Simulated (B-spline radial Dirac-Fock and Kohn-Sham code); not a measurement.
Level of theory: independent-particle radiative and Coulomb Auger rates from relativistic LDA hole-state orbitals, with Dirac-Fock energies; a radial finite-basis atomic code. Free neutral atoms.

Problem. Order these holes by natural width, smallest first.
A. Au L3 (2p3/2)
B. Cm L3 (2p3/2)
C. Rb K (1s)
D. Fr L2 (2p1/2)
E. Ac M4 (3d3/2)

Solution. C (2.90 eV), E (3.40 eV), A (5.56 eV), D (7.06 eV), B (9.18 eV).

Values without a named source are computed, but for edge energies of neutral atoms, which are taken from tables.
